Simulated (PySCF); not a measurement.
H₂Cl₃NTi, triplet, at a GFN2-xTB geometry (such geometries of metal compounds can be far from the true shape) (an excited state: Ti(IV) is d⁰, so the ground state should be a closed-shell singlet, and in this triplet one unpaired electron sits mostly on Ti and the other mostly on N).

Input for PySCF:
```python
from pyscf import gto, scf, dft

mol = gto.M(
    atom='''
Ti   -0.07744318   -0.27658050   -0.06569635
Cl    1.95596610    0.21157410   -0.70732681
Cl    0.10582861   -0.03461224    2.11600214
Cl   -1.24759649    1.16831327   -1.24564679
N    -1.25233493   -1.77257245   -0.14770135
H    -1.19515783   -2.69777045   -0.57479415
H    -2.17611767   -1.67912884    0.28253795
''',
    basis='def2-svp',
    spin=2,
    verbose=4,
)

mf = dft.UKS(mol)
mf.xc = 'm062x'
mf = mf.density_fit(auxbasis='def2-universal-jkfit')
mf.kernel()
mf.analyze()
```

Task: Estimate the <S^2> that DF-M062X/def2-SVP (PySCF) returns for this input.

Result: 2.009

Task: Predict the number of basis functions from DF-M062X/def2-SVP.

Result: 109

Task: What is the computed dipole moment (DF-M062X/def2-SVP)?

Result: 7.70 D

These values belong to the triplet on which the SCF converged, not to the singlet ground state, and it isn't shown to be the lowest triplet. M06-2X was made for main-group chemistry and isn't recommended for transition metals, so the dipole moment shows what this level gives, not a reliable value for the complex.

Task: Roughly what does it cost on one core?

Result: about 70 core-seconds (a rough figure).
